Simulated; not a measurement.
**Molecular dynamics of Al₁₈BH₃**

Input:

```yaml
crystal:
  lattice:
    - [5.727565, 0.0, 0.0]
    - [4.295674, 7.440325, 0.0]
    - [0.0, 0.0, 17.676537]
  atoms:
    - { symbol: Al, position: [0.1666667, 0.1111111, 0.0565722] }
    - { symbol: Al, position: [0.6666667, 0.1111111, 0.0565722] }
    - { symbol: Al, position: [0.1666667, 0.4444444, 0.0565722] }
    - { symbol: Al, position: [0.6666667, 0.4444444, 0.0565722] }
    - { symbol: Al, position: [0.1666667, 0.7777778, 0.0565722] }
    - { symbol: Al, position: [0.6666667, 0.7777778, 0.0565722] }
    - { symbol: Al, position: [-0.1666667, 0.2222222, 0.1888531] }
    - { symbol: Al, position: [0.3333333, 0.2222222, 0.1888531] }
    - { symbol: Al, position: [-0.1666667, 0.5555556, 0.1888531] }
    - { symbol: Al, position: [0.3333333, 0.5555556, 0.1888531] }
    - { symbol: Al, position: [-0.1666667, 0.8888889, 0.1888531] }
    - { symbol: Al, position: [0.3333333, 0.8888889, 0.1888531] }
    - { symbol: Al, position: [0.0, 0.0, 0.321134] }
    - { symbol: Al, position: [0.5, 0.0, 0.321134] }
    - { symbol: Al, position: [0.0, 0.3333333, 0.321134] }
    - { symbol: Al, position: [0.5, 0.3333333, 0.321134] }
    - { symbol: Al, position: [0.0, 0.6666667, 0.321134] }
    - { symbol: Al, position: [0.5, 0.6666667, 0.321134] }
    - { symbol: B, position: [0.4915737, 0.3377655, 0.5548523] }
    - { symbol: H, position: [0.2645552, 0.4582299, 0.5649504] }
    - { symbol: H, position: [0.5378975, 0.1864225, 0.5649504] }
    - { symbol: H, position: [0.6722684, 0.368644, 0.5649504] }
basis:
  ecutwfc: 420.0
kpoints:
  mp_grid: { grid: [3, 2, 1] }
hamiltonian:
  xc: pbe
  dispersion: d3bj
  pseudopotentials: { kind: paw, paw: { folder: soft_1 } }
scf:
  occupations: { method: fermi_dirac, width: 0.1 }
  lower_state_search: "off"
md:
  timestep: 0.5
  n_steps: 170
  ensemble: nve
  initial_velocities: zero
  seed: 715556
  initial_site_velocities:
    - { site: 18, velocity: [0.0, 0.0, -0.118106] }
    - { site: 19, velocity: [0.0, 0.0, -0.118106] }
    - { site: 20, velocity: [0.0, 0.0, -0.118106] }
    - { site: 21, velocity: [0.0, 0.0, -0.118106] }
  constraints: [{ sites: [0, 1, 2, 3, 4, 5] }]
```

Launched with:

```bash
$ dft run input.yaml --threads 1 --pin off --max-ram 3072MiB --backend cpu --events-out ev --progress --plain --runs-dir out
```

It starts from an unrelaxed structure (largest force component 1.74 eV/Å).

Output, in part (step lines):

```
md step     0: t =     0.00 fs  T =  4835.2 K  F+E_penalty+E_count = -9877.90873385 eV  E_kin = 10.000009 eV  conserved = -9867.90872460 eV  (10 SCF iters)
[... lines left out ...]
```

The steps, from the saved trajectory:

```tsv
time (fs)	T (K)	potential energy less start (eV)	conserved less start (meV/atom)
0	4835	0.000	0.00
2.5	4882	-0.098	-0.01
5	4956	-0.251	-0.02
7.5	5018	-0.378	-0.02
10	5045	-0.435	-0.02
12.5	5046	-0.437	-0.02
15	5013	-0.368	-0.05
17.5	4859	-0.053	-0.13
20	4329	1.039	-0.32
22.5	2956	3.880	-0.29
25	1546	6.812	0.42
27.5	2317	5.205	-0.11
30	3757	2.222	-0.39
32.5	4304	1.093	-0.23
35	4183	1.347	-0.11
37.5	3778	2.185	-0.05
40	3314	3.145	-0.04
42.5	2853	4.100	-0.01
45	2533	4.762	0.02
47.5	2452	4.930	0.00
50	2563	4.700	0.00
52.5	2836	4.135	-0.04
55	3088	3.611	-0.10
57.5	3125	3.535	-0.11
60	2868	4.067	-0.12
62.5	2337	5.166	-0.04
65	1831	6.214	0.01
67.5	1550	6.795	0.00
70	1515	6.867	0.03
72.5	1751	6.376	-0.08
75	1952	5.962	-0.07
77.5	2098	5.661	-0.02
80	2336	5.167	-0.07
82.5	2521	4.786	-0.05
85	2744	4.325	-0.02
```

The run went to its last step. The conserved energy stayed within 0.44 meV per atom of its start (net change -0.018 meV per atom), so the integration is sound. A run of 0.085 ps of so small a system gives no equilibrium averages. Limits of this set-up: coarse k mesh, thin slab, slab without dipole correction.

Mean squared displacements from the first frame to the last: Al 0.17 Å², B 0.70 Å², H 1.25 Å².

Last frame:

```xyz
22
Lattice="5.7276 0.0000 0.0000 4.2957 7.4403 0.0000 0.0000 0.0000 17.6765" Properties=species:S:1:pos:R:3
Al 1.432 0.827 1.000
Al 4.296 0.827 1.000
Al 2.864 3.307 1.000
Al 5.728 3.307 1.000
Al 4.296 5.787 1.000
Al 7.160 5.787 1.000
Al 0.054 1.254 2.833
Al 2.820 1.276 2.865
Al 1.437 4.131 3.277
Al 4.237 4.770 2.930
Al 2.758 6.754 3.338
Al 5.848 6.484 3.394
Al 0.003 -0.023 5.505
Al 2.873 -0.035 5.530
Al 1.517 2.448 5.434
Al 4.353 2.478 4.489
Al 2.890 4.956 5.584
Al 5.722 4.948 5.553
B 3.811 2.976 9.285
H 3.852 3.838 10.028
H 2.927 2.277 9.489
H 4.846 2.642 8.931
```

The run took 21 min on 1 thread of Arm Neoverse V2, with other jobs on the host, peak memory 0.79 GiB.
